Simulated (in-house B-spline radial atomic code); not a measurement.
## PBE hybrid excitations of Po⁴⁺

Method: PBE hybrid with 0.5 exact exchange. Computed with an all-electron radial atomic-structure program (B-spline basis): linear response of the closed shell [Xe] 4f14 5d10 6s2 with the functional's adiabatic kernel; scalar-relativistic (spin-free one-electron X2C), finite nucleus, no spin-orbit coupling, no double excitations, S, P, D and F terms only; shells from n = 4 respond. Only terms of natural parity with L up to 3 were computed.

Spin-orbit coupling is strong here, so these LS terms don't match observed levels.

Command:
```bash
python run_td.py task.json out
```
Settings (radii: box in bohr, nucleus in fm):
```
Z                        84
electrons                80
configuration            [Xe] 4f14 5d10 6s2
hamiltonian              x2c
method                   pbeh
box_radius               19.1
exact_exchange_fraction  0.5
rms_radius               5.5628
intervals                70
```

Run time, properties included: 7 s on 1 thread of Arm Neoverse N1, with other jobs on the host.

The lowest states, in the order of their Tamm-Dancoff energies; the method's threshold (minus the highest occupied level) is 55.89 eV. Labels give the largest channel, * marks a mixed state, and oscillator strengths are full-response dipole values. Semilocal kernels can invert the small singlet-triplet splittings of Rydberg terms. Energies in eV:

```csv
state,full response,Tamm-Dancoff,oscillator strength
6s → 6p 3P,12.399,12.569,-
6s → 6p 1P,15.739,16.145,1.69
6s → 6d 3D,29.052,29.063,-
6s → 6d 1D,29.694,29.712,-
6s → 7s 3S,30.06,30.07,-
6s → 7s 1S,30.77,30.81,-
6s → 5f 3F,32.01,32.08,-
6s → 5f 1F,33.09,33.11,-
5d → 6p 3P,?,?,-
5d → 6p 3F,?,?,-
6s → 7p 3P,35.08,35.08,-
6s → 7p 1P,35.23,35.25,0.16
5d → 6p 1F,35.43,35.45,-
5d → 6p 1P,36.45,36.57,1.1
6s → 7d 3D,41.00,41.00,-
6s → 8s 3S,41.14,41.15,-
6s → 7d 1D,41.18,41.18,-
6s → 8s 1S,41.33,41.34,-
6s → 6f 3F,41.97,41.98,-
6s → 6f 1F,42.17,42.17,-
```

(1) Where does 5d → 6p 3P lie?

(2) Where does 5d → 6p 3F lie?

(3) How large is the singlet-triplet splitting of 6s → 6p (P terms) in Tamm-Dancoff?

(4) What polarisabilities and dispersion coefficient does the method give?

Answers

(1) At 34.40 eV in full response, 34.46 eV in Tamm-Dancoff.

(2) At 35.01 eV in full response, 35.05 eV in Tamm-Dancoff.

(3) 3.58 eV, from the unrounded values.

(4) Dipole 7.769 bohr³, quadrupole 16.76 bohr⁵, C6 42.62 hartree·bohr⁶ for two such species.
